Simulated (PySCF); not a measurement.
**Unknown compound**

Molecular formula: C$_{5}$H$_{12}$OSi. Simulated spectra:

¹H NMR (400 MHz, computed): δ 5.29 (m, 1H), 1.87 (m, 1H), 1.77 (m, 2H), 1.50 (br s, 1H), 1.33 (m, 2H), 1.13 (m, 2H), 0.92 (t, 3H).

¹³C{¹H} NMR (computed): δ 38.7, 33.0, 31.6, 15.1.

[PySCF 2.14: shieldings: GIAO PBE0/pcSseg-1; GFN2-xTB structure; one computed conformer; rapidly exchanging positions averaged; relativity neglected; no solvent]

References, each an isolated molecule treated in the same way: TMS for ¹H and ¹³C.

Q: Which of these isomers gave the spectra?
A. C=CO[SiH2]C(C)C
B. CC(C)[C@H]([SiH3])C=O
C. CC[C@H]1C[Si@H](O)C1
D. CC/C=C/CO[SiH3]

A: C. 

1. Rings plus π bonds: 1 (1 ring in the answer).
2. 4 carbon signals for 5 carbons: some carbons are equivalent by symmetry or fast rotation.
3. Carbon types of the structure: 1 × CH, 3 × CH2, 1 × CH3, leaving 2 H on heteroatoms.
4. δC 38.7: sp3 CH2; a saturated carbon with 2 carbon neighbours and no heteroatom attached.
5. δC 33.0: sp3 CH in a ring; aliphatic region, no heteroatom directly attached.
6. δC 15.1: methyl carbon; a saturated carbon with 1 carbon neighbour and no heteroatom attached.
7. δH 1.33: hydrogen on an sp3 CH2; far from electronegative atoms and π systems.
8. δH 0.92: hydrogen on a methyl carbon; far from electronegative atoms and π systems.

The others: CC/C=C/CO[SiH3] would give 5 carbon signals, not 4; CC(C)[C@H]([SiH3])C=O would give 5 carbon signals, not 4; C=CO[SiH2]C(C)C has carbons computed at 152.9, 100.6, 18.5, 17.8, with a different DEPT pattern.

OH and NH positions are those of a molecule without intermolecular hydrogen bonds; in solution they move with solvent, concentration and temperature, and exchange usually removes their couplings. Shifts are as computed. Against solution values, carbons near 30 ppm lie about +3 ppm off and those near 130 ppm about +5 ppm. Of 1211 compounds with measured shifts, 218 miss one by over three times the rms of a fit or turn the order of signals round; such compounds aren't used in these exercises. No couplings were computed; multiplicities are counted from neighbouring protons, with m where these are inequivalent, close in shift, in a saturated or five-membered ring or joined by F or P, and br s for small geminal =CH2 splittings.

Time and hardware: 4 timed runs behind this (PBE0/pcSseg-1 NMR shielding; inputs of 19 atoms) took 28 to 83 s of wall time each, on one thread of various Arm Neoverse and Intel Xeon processors. The hosts were shared with other jobs.
